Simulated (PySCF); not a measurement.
## At: excitation energy

At [Xe] 4f14 5d10 6s2 6p5 (2P) → At [Xe] 4f14 5d10 6s1 6p5 7s1 (4P), as a difference of total energies. All numbers are calculated (PySCF 2.14, a scalar-relativistic core potential, in aug-cc-pVQZ-PP with one added diffuse shell each of s, p, d, f, g type with ECP60MDF (8s8p6d4f3g, 117 functions)). Correlated levels: valence: 5s2 5p6 5d10 frozen. The calculations carry no spin-orbit coupling.

| method | excitation energy (eV) |
| --- | --- |
| UHF | 19.773 |
| LDA | 19.605 |
| PBE | 19.301 |
| PBE0 | 19.667 |
| r2SCAN | 19.671 |
| r2SCANh | 19.762 |
| TPSSh | 19.635 |
| M06-2X | 19.773 |
| MP2 (valence) | 19.873 |
| SCS-MP2 (valence) | 19.968 |

Task: How much does correlation contribute at MP2 (valence)?

Result: 19.873 − (19.773) = 0.100 eV, measured against UHF.

The upper state lies above the first ionisation limit, where it may autoionise and the basis confines it. A Rydberg-like electron needs more diffuse functions than a valence basis has.

The promoted electron is Rydberg-like, and one or two diffuse shells describe it only roughly, which tends to raise the upper state.
